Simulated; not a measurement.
Two isomers of C2H7FSi2: A = `F[SiH2]C1C[SiH2]1`, B = `FC1[SiH2]C[SiH2]1`.

Calculated with an electronic-structure code (gas phase, PBE0-D4/def2-TZVP geometries, no zero-point term in ΔE). CCSD(T)/CBS adds triple-zeta CCSD(T) − MP2 to the extrapolated MP2 energy (def2 sets, frozen cores). DFT in def2-TZVPP. B3LYP here is the variant with VWN-RPA as its local correlation; programs differ in this. Each species was taken in one conformer, which may not be the lowest.

(1) Which isomer does CCSD(T)/CBS put lower? Give the gap. (Estimate.)

(2) Give E(B) − E(A) in kJ/mol with B3LYP, HF/def2-TZVPP, ωB97M-V, PBE0-D4, B2PLYP, B3LYP-D4, PBE-D4. (Estimate.)

Largest T1 diagnostic: 0.012.

Results:

(1) Computed: A, by 143.0 kJ/mol.

(2) The program gave: B3LYP 136.4, HF/def2-TZVPP 145.5, ωB97M-V 133.7, PBE0-D4 125.9, B2PLYP 142.8, B3LYP-D4 134.0, PBE-D4 121.2. None reverses the order clearly.

From PBE to PBE0 (25 % exact exchange), in def2-TZVPP and without D4, E(B) − E(A) moves by +4.4 kJ/mol.

Wall times of runs on species here (12 atoms): PBE-D4/def2-TZVPP single point (2 runs), 1.6 to 3 s each; CCSD(T)/def2-TZVPP single point (2 runs), 48 s to 3.3 min each. They ran on 4 threads of Arm Neoverse V1 or Intel Xeon 6975P-C. The hosts were shared with other jobs. The program was a development build.
